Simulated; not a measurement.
A geometry relaxed with PBE-D3(BJ)/def2-TZVP, charge 0, multiplicity 1:

```xyz
4

Ga    -0.2463     0.0119    -0.0016
Br     2.0626    -0.0996     0.0133
H     -0.9765    -1.3733    -0.0114
H     -0.8397     1.4610    -0.0003
```

Q: Write the SMILES and the bond lengths and angles.

A: `[GaH2][Br]`
Bonds (Å): Ga1–Br2 2.312, Ga1–H3 1.566, Ga1–H4 1.566. Angles (°): Br2–Ga1–H3 115.0, Br2–Ga1–H4 115.0, H3–Ga1–H4 129.9.
